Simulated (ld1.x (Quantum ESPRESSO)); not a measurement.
Logarithmic derivatives: iodine, TM semilocal

iodine (I), norm-conserving Troullier–Martins (semilocal form), made with ld1.x (Quantum ESPRESSO) 7.5 (PBE, scalar-relativistic). Core [Ar] 3d10, reference 4s2 4p6 4d10 5s2 5p5. Waves: 4p (bound): rc 1.30 bohr; 4d (bound): rc 1.30 bohr; 4s (bound): rc 1.10 bohr. Local part: the s channel. Core correction: a·sin(br)/r model core, default radius (core density twice the valence density).

Occupied shells without a wave of their own: 5p, 5s. They enter only through the test configuration that unscreens the potential, and ld1.x also counts them in the model core charge.

The phase is arctan(r·u′/u) with u = r·R(r), unwrapped; energies in Ry, scanned from -15 to 5 Ry. A pole is an energy at which the radial function vanishes at the test radius. The pseudo phase is shifted by a multiple of π to meet the all-electron one at the reference energy, and phase errors are pseudo minus all-electron; the curves can meet again beyond the range given. Levels narrower than the energy grid can be missing from the lists of poles.

Q: For each channel, where are the poles, and over which energies does the pseudopotential scatter like the atom?

A:

```tsv
channel	radius (bohr)	reference energy (Ry)	poles, all-electron	poles, pseudo	unbroken range about the reference energy with phases within 0.05 rad	phase error 1 Ry above the reference energy (rad)
s	1.40	-13.27	-12.70	-12.71	below -4.4	-0.002
p	1.40	-9.38	-8.47	-8.48	below -1.0	-0.002
d	1.40	-3.70	-2.00	-2.00	the whole range	+0.000
```

The potential misses its own reference levels by up to 3.8 eV, so it is not fit for use. ld1.x takes every shell without a wave as core, so the model core holds the 5p, 5s electrons as well and exchange and correlation see them twice. This cancels in the reference configuration, but the file is broken for other ones, and its errors say nothing about a proper core correction.

Phases in the p channel:

```json
{"E (Ry)": "-15.00", "all-electron": "1.324", "pseudo": "1.322"}
{"E (Ry)": "-14.04", "all-electron": "1.301", "pseudo": "1.298"}
{"E (Ry)": "-13.08", "all-electron": "1.266", "pseudo": "1.263"}
{"E (Ry)": "-12.12", "all-electron": "1.205", "pseudo": "1.201"}
{"E (Ry)": "-11.16", "all-electron": "1.055", "pseudo": "1.048"}
{"E (Ry)": "-10.20", "all-electron": "0.182", "pseudo": "0.166"}
{"E (Ry)": "-9.24", "all-electron": "-1.368", "pseudo": "-1.368"}
{"E (Ry)": "-8.28", "all-electron": "-1.597", "pseudo": "-1.599"}
{"E (Ry)": "-7.32", "all-electron": "-1.680", "pseudo": "-1.683"}
{"E (Ry)": "-6.36", "all-electron": "-1.728", "pseudo": "-1.734"}
{"E (Ry)": "-5.40", "all-electron": "-1.766", "pseudo": "-1.774"}
{"E (Ry)": "-4.44", "all-electron": "-1.800", "pseudo": "-1.812"}
{"E (Ry)": "-3.48", "all-electron": "-1.835", "pseudo": "-1.852"}
{"E (Ry)": "-2.52", "all-electron": "-1.874", "pseudo": "-1.899"}
{"E (Ry)": "-1.56", "all-electron": "-1.922", "pseudo": "-1.960"}
{"E (Ry)": "-0.60", "all-electron": "-1.983", "pseudo": "-2.045"}
{"E (Ry)": "0.36", "all-electron": "-2.068", "pseudo": "-2.177"}
{"E (Ry)": "1.32", "all-electron": "-2.195", "pseudo": "-2.401"}
{"E (Ry)": "2.28", "all-electron": "-2.401", "pseudo": "-2.813"}
{"E (Ry)": "3.24", "all-electron": "-2.752", "pseudo": "-3.428"}
{"E (Ry)": "4.20", "all-electron": "-3.274", "pseudo": "-3.935"}
```

Timing: the run behind this took 1.7 s (wall time) on one thread (processor not recorded).
